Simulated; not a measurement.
W, configuration [Xe] 4f14 5d4 6s2. All-electron calculation, scalar-relativistic Kohn-Sham, SCAN, spin-unpolarised, spherical densities, finite nucleus; meta-GGA in the generalised Kohn-Sham scheme; Fermi nuclear charge, rms radius 5.3658 fm. Program: a radial shooting solver on a logarithmic mesh with Libxc functionals.

Normalised radial functions P(r) = r R(r), r in bohr:

```
   r/bohr * 5p (the largest magnitude, 1.03, reaches the edge; | marks zero)
 0.001509                             *
 0.001771                             *
 0.002078                             *
 0.002439                             *
 0.002862                             *
 0.003359                             *
 0.003941                             *
 0.004625                             |*
 0.005428                             |*
  0.00637                             |*
 0.007475                             |*
 0.008702                             | *
  0.01021                             | *
  0.01198                             | *
  0.01406                             |  *
   0.0165                             |   *
  0.01937                             |   *
  0.02273                             |    *
  0.02667                             |     *
   0.0313                             |     *
  0.03673                             |      *
   0.0431                             |      *
  0.05058                             |     *
  0.05936                             |   *
  0.06965                             | *
  0.08174                            *|
  0.09592                         *   |
   0.1126                      *      |
   0.1321                    *        |
    0.155                    *        |
   0.1819                      *      |
   0.2135                          *  |
   0.2505                             |  *
    0.294                             |        *
    0.345                             |            *
   0.4049                             |             *
   0.4751                             |        *
   0.5575                             |*
   0.6543                     *       |
   0.7678           *                 |
    0.901     *                       |
    1.057  *                          |
    1.241   *                         |
    1.445       *                     |
    1.695            *                |
    1.989                  *          |
    2.334                      *      |
     2.74                         *   |
    3.215                           * |
    3.773                            *|
    4.427                             *
    5.195                             *
    6.097                             *
    7.155                             *
    8.396                             *
    9.853                             *
    11.56                             *
    13.57                             *
    15.92                             *
```

5p: eigenvalue -43.588 eV, 3 radial nodes at r = 0.0790, 0.230, 0.571 bohr, <r> = 1.25 bohr, 90 % of the charge inside 1.84 bohr.

The run behind this needed 0.21 s of wall time on one thread (processor not recorded).
